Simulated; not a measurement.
Reactions of C2H6Cl2InN (`C[N](C)[In]([Cl])[Cl]`).

Computed with an electronic-structure code on PBE0-D4/def2-TZVP structures; ΔE is electronic, products minus reactants. CCSD(T)/CBS adds triple-zeta CCSD(T) − MP2 to the extrapolated MP2 energy (def2 sets, frozen cores). This one scheme is used for every species, atoms too. DFT in def2-TZVPP. Open shells (•) are unrestricted, without spin–orbit coupling. Spin–orbit coupling would lower the free atoms: a little for C, Cl; strongly for In. def2 core potentials past Kr. For In, Sc outer-core shells are correlated without core-valence functions, so the limit isn't a true one: a few kJ/mol of doubt a bond, and 10 to 20 or more in all where bonds break to atoms. Scalar relativity is left out up to krypton. Each species was taken in one conformer, which may not be the lowest.

| reaction | B2PLYP (kJ/mol) | PBE0-D4 (kJ/mol) |
| --- | --- | --- |
| `C[N](C)[In]([Cl])[Cl]` + H₂O → `C[N](C)[In]([OH])[Cl]` + HCl | 87 | 95 |
| `C[N](C)[In]([Cl])[Cl]` → `[CH2]` (triplet) + `C[NH][In]([Cl])[Cl]` | 400 | 407 |
| `C[N](C)[In]([Cl])[Cl]` + H₂S → `C[N](C)[In]([SH])[Cl]` + HCl | 25 | 21 |
| `C[N](C)[In]([Cl])[Cl]` + H₂ → `[Cl][InH][Cl]` + `CNC` | -20 | -25 |
| `C[N](C)[In]([Cl])[Cl]` + `[NH2][Sc]([OH])[OH]` → `C[O][Sc]([NH2])[OH]` + `C[NH][In]([Cl])[Cl]` | 20 | 23 |
| `C[N](C)[In]([Cl])[Cl]` → 2 C• + 2 Cl• + 6 H• + In• + N• | 4032 | 4109 |
| `C[N](C)[In]([Cl])[Cl]` + `[SiH3]N[SiH3]` → `[SiH3][N]([SiH3])[In]([Cl])[Cl]` + `CNC` | -10 | -14 |
| `C[N](C)[In]([Cl])[Cl]` + NH₃ → `C[N](C)[In]([NH2])[Cl]` + HCl | 110 | 112 |
| `C[N](C)[In]([Cl])[Cl]` + NH₃ → `[NH2][In]([Cl])[Cl]` + `CNC` | -3 | -2 |

Task: Give the CCSD(T)/CBS values in the same order. (Estimate.)

Result: Computed: 90, 411, 22, -6, 27, 4109, -16, 106, 5 kJ/mol.

Largest T1 diagnostic: 0.016, for `[NH2][Sc]([OH])[OH]`.

Wall-clock times of runs on species here (2 to 14 atoms): PBE0-D4/def2-TZVPP single point (18 runs), 0.05 to 6 s each on 2 to 4 threads, plus one NVIDIA H100 GPU for 6 of the runs; PBE0-D4/def2-TZVP vibrational analysis (15 runs), 0.15 s to 2.8 min each on 2 to 4 threads, plus one NVIDIA H100 GPU for 3 of the runs. They ran on AMD EPYC 7R13 or Arm Neoverse V2 (where recorded). Some hosts and some GPUs were shared, and the program was a development build.
